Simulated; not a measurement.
Program: an electronic-structure code. Geometries: PBE0-D4/def2-TZVP. ΔE: electronic, gas phase. CCSD(T)/CBS adds triple-zeta CCSD(T) − MP2 to the extrapolated MP2 energy (def2 sets, frozen cores). This one scheme is used for every species. DFT in def2-TZVPP. HSE06 is defined as in plane-wave codes. For Br outer-core shells are correlated without core-valence functions, which leaves a few kJ/mol of doubt a bond. Scalar relativity is left out up to krypton. Each species was taken in one conformer, which may not be the lowest.

Reaction (ligand exchange at a B–N bond): `CB(N)Br` + H₂S → `CB(S)Br` + NH₃

| level | ΔE (kcal/mol) |
| --- | --- |
| HSE06 | 12.0 |
| HF/CBS(def2) | 16.0 |

Problem. What does CCSD(T)/CBS give? (Estimate.)

Solution. The calculation gave: +11.8 kcal/mol. The listed levels differ from it by 0.2, 4.2 kcal/mol.

Problem. What do rigid-rotor, harmonic-oscillator terms from PBE0-D4/def2-TZVP frequencies (298.15 K, 1 bar) make of the CCSD(T)/CBS value? (Estimate.)

Solution. Computed: ΔZPE = +1.0 kcal/mol, ΔH = +13.0 kcal/mol, ΔS = 1 J/(mol·K), ΔG = +12.9 kcal/mol.

Largest T1 diagnostic among the species: 0.011.

From BLYP to BHLYP (50 % exact exchange), in def2-TZVPP and without D4, ΔE moves by +1.7 kcal/mol. The D4 term adds −0.9 kcal/mol with B3LYP and −0.4 kcal/mol with PBE0; it sums over pairs of atoms, weighted by their polarisabilities, and B3LYP, whose exchange is more repulsive, gets the larger term.

B3LYP here is the variant with VWN-RPA as its local correlation; programs differ in this.

CCSD(T)/CBS has its own doubt, a few kJ/mol and more with outer-core shells, so smaller differences from it don't rank the levels.

Wall-clock times of runs on species here (3 to 9 atoms): PBE0-D4/def2-TZVPP single point (4 runs), 0.25 to 5.5 s each on 2 to 4 threads; PBE0-D4/def2-TZVP vibrational analysis (4 runs), 2.9 to 79 s each on 2 to 4 threads, plus one NVIDIA H100 GPU for one of the runs. They ran on AMD EPYC 7B13 or AMD EPYC 7R13 (where recorded). Some hosts and some GPUs were shared with other jobs. The program was a development build.
